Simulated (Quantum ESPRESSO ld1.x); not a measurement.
The numbers below are computed, except where a source is named.
Ionisation ladder of protactinium, from Pa61+ to Pa67+. Each ion is in the ground configuration listed by NIST, and IE = E(next ion) - E(this ion). Level of theory: Dirac Kohn-Sham, revPBE, spin-unpolarised, spherical densities, point nucleus; open shells fill j = l - 1/2 first (ld1.x of Quantum ESPRESSO 7.5).

species,configuration,"IE, Delta-SCF (eV)",<r> HOMO (bohr),"IE, NIST (eV)",kind,error (eV)
Pa61+,[Ar] 3d10 4s2,4393.6,0.289,4370,theory,+23.6
Pa62+,[Ar] 3d10 4s1,4473.0,0.288,4454,semi-emp.,+19.0
Pa63+,[Ar] 3d10,7184.0,0.137,7181,theory,+3.0
Pa64+,[Ar] 3d9,7352.6,0.137,7341,theory,+11.6
Pa65+,[Ar] 3d8,7522.7,0.136,7510,theory,+12.7
Pa66+,[Ar] 3d7,7694.1,0.135,7690,theory,+4.1
Pa67+,[Ar] 3d6,7867.0,0.134,7870,theory,-3.0

Reference values: NIST Atomic Spectra Database (exp. = measured, semi-emp. = semi-empirical, theory = theoretical value adopted there). The ionisation energy per charge of the ion left behind rises most, in proportion, at Pa63+ ([Ar] 3d10), from 71.000 to 112.25 eV. Spin polarisation and multiplet splitting are left out, so open shells lie too high by an amount that depends on their filling.

Beside tabulated values, note that spin-unpolarised runs miss the spin-polarisation part of the exchange energy of open shells.

Time and hardware: 8 timed runs behind this needed 1.3 to 1.6 s of wall time each (median 1.4 s), on one thread (processor not recorded).
